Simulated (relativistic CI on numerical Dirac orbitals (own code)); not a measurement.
## What each ingredient does to the levels of Mt100+

Base calculation: Dirac-Coulomb-Breit CI, orbitals from a KLI potential per configuration, a model potential for QED, unscaled Slater integrals.

Configurations in the expansion (outside the closed core 1s2): 2s2 2p5, 2s 2p6, 2s2 2p4 3s, 2s2 2p4 3p, 2s2 2p4 3d, 2p6 3s, 2p6 3p, 2s 2p5 3s, 2p6 3d, 2s2 2p4 4s, 2s 2p5 3p, 2s2 2p4 4p, 2s2 2p3 3s2, 2s2 2p4 4d, 2s 2p5 3d, 2s2 2p4 4f, 2s2 2p3 3s 3p, 2s2 2p4 5s, 2s2 2p3 3s 3d, 2s2 2p4 5p, 2s2 2p3 3p2, 2s2 2p4 5d, 2s2 2p4 5f, 2s2 2p4 5g, 2s2 2p3 3p 3d, 2s2 2p3 3d2, 2s 2p4 3s2, 2s 2p5 4s, 2s 2p5 4p, 2s 2p4 3s 3p, 2s 2p5 4d, 2s 2p5 4f, 2s 2p4 3s 3d, 2s 2p4 3p2, 2s 2p4 3p 3d, 2s 2p5 5s. Levels of other configurations are missing.

Variants: (1) QED terms removed. Shifts of the energy above 2s2 2p5 2P°_3/2, in eV, for the lowest level and the first level of each name with at least 55 % of one term (blank where a level changes its place among those of its configuration and J or its character, or is not in the variant):

| Level | Base | Δ(1) |
| --- | --- | --- |
| 2s2 2p5 2P°_3/2 | 0.0 | 0.0 |
| 2s2 2p5 2P°_1/2 | 9469.5 | +7.7 |
| 2s 2p6 2S_1/2 | 10352.8 | +71.3 |
| 2s2 2p4 3s 4P_5/2 | 17673.6 | -5.5 |
| 2s2 2p4 3s 2P_3/2 | 17694.2 | -5.5 |
| 2s2 2p4 3s 2S_1/2 | 17795.3 | -5.4 |
| 2s2 2p4 3p 2P°_1/2 | 18041.0 | +13.2 |
| 2s2 2p4 3p 4D°_7/2 | 20643.7 | +13.9 |
| 2s2 2p4 3d 2D_3/2 | 20998.7 | +20.0 |
| 2s2 2p4 3d 4F_9/2 | 21400.9 | +18.9 |
| 2s2 2p4 3d 2P_1/2 | 21427.1 | +18.9 |
| 2s2 2p4 4s 4P_5/2 | 26749.3 | +8.8 |
| 2s2 2p4 4s 2P_3/2 | 26755.9 | +8.8 |
| 2s2 2p4 4s 2S_1/2 | 26866.8 | +8.8 |

At this charge energies of transitions that change n are usually good to better than 1 %, and those within a shell (Δn = 0) to a few per cent.

Ionisation energy from the two ground configurations alone: base 37172.3 eV; QED terms removed 37192.6 eV. The NIST ASD value (theoretical) is 37200 eV.

LS names give the leading component of a level, which can be under half, so a name can repeat, a term be missing and a line seem to break the LS rules.

Timing: of two timed runs behind this, the shorter needed 1.8 s of wall time and the longer 4 s, on one thread (processor not recorded).
